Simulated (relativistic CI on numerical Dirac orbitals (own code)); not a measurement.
**Sensitivity of the levels of Fm XX to α and to the nuclear radius**

These numbers are calculated, not measured: Dirac-Coulomb-Breit CI, KLI orbitals optimised for each configuration, derivatives by finite differences, unscaled Slater integrals, QED left out (own radial code, finite nucleus).

CI space (outside the closed core [Xe] 4f14 5d10): 5f6s², 5f³, 5f²6s, 6s²6p, 5f6s6p, 5f²6p, 6s6p², 5f6p², 6p³. Double excitations out of closed p, d and f shells are left out; levels of such configurations are missing from the list, as are those of other unlisted configurations, and high levels can miss mixing partners.

With x = (α/α₀)² − 1 an excitation energy changes as ω = ω₀ + qx; K = 2q/ω₀ is the relative enhancement. Terms are leading LS components, so labels can repeat. The field-shift factor is F = δν/δ⟨r²⟩ for the transition from the lowest level.

Lowest level 5f6s² ²F°5/2.

| Level | ω₀ (cm⁻¹) | q (cm⁻¹) | K | F (GHz/fm²) |
| --- | --- | --- | --- | --- |
| 5f6s² ²F°7/2 | 25216.1 | 20270 | 1.61 | 10.8 |
| 6s²6p ²P°1/2 | 86464.9 | -547900 | -12.7 | 486 |
| 5f²6s ⁴H7/2 | 152439.0 | 600500 | 7.88 | -2480 |
| 5f²6s ⁴H9/2 | 159350.8 | 604600 | 7.59 | -2490 |
| 5f²6s ⁴F3/2 | 164034.3 | 597100 | 7.28 | -2480 |
| 5f²6s ⁴F5/2 | 169350.2 | 598600 | 7.07 | -2480 |
| 5f²6s ⁴H11/2 | 177425.6 | 621800 | 7.01 | -2470 |
| 5f²6s ⁴F9/2 | 181841.4 | 616000 | 6.78 | -2480 |
| 5f²6s ⁴F7/2 | 182307.5 | 614700 | 6.74 | -2470 |
| 5f²6s ²H9/2 | 190704.2 | 626600 | 6.57 | -2510 |
| 5f²6s ⁴H13/2 | 192607.6 | 631600 | 6.56 | -2470 |
| 5f²6s ²G7/2 | 193012.6 | 619100 | 6.41 | -2490 |
| 5f²6s ²F5/2 | 194007.2 | 618100 | 6.37 | -2500 |
| 5f²6s ⁴P1/2 | 199714.1 | 598500 | 5.99 | -2470 |
| 5f²6s ⁴P3/2 | 207330.6 | 617600 | 5.96 | -2470 |
| 5f²6s ⁴P5/2 | 207343.7 | 622000 | 6 | -2490 |
| 5f²6s ²H11/2 | 208180.4 | 633000 | 6.08 | -2510 |
| 5f²6s ²G9/2 | 211127.2 | 639700 | 6.06 | -2470 |
| 5f²6s ⁴P3/2 | 215180.6 | 620900 | 5.77 | -2480 |
| 5f²6s ²I13/2 | 221427.1 | 631100 | 5.7 | -2480 |
| 5f²6s ²F7/2 | 222668.2 | 647100 | 5.81 | -2500 |
| 5f²6s ²I11/2 | 225343.7 | 640900 | 5.69 | -2490 |
| 5f²6s ²P1/2 | 228193.9 | 625400 | 5.48 | -2520 |

At this charge transitions that keep the count of f electrons are usually good to a few per cent. Terms inside the open d or f shell come out 10 to 20 % too wide with unscaled integrals. Levels that differ in their count of f electrons can be misplaced by several ten thousand cm⁻¹, since the correlation energy of f electrons is missing or only estimated; rates across such gaps can be off by orders of magnitude.
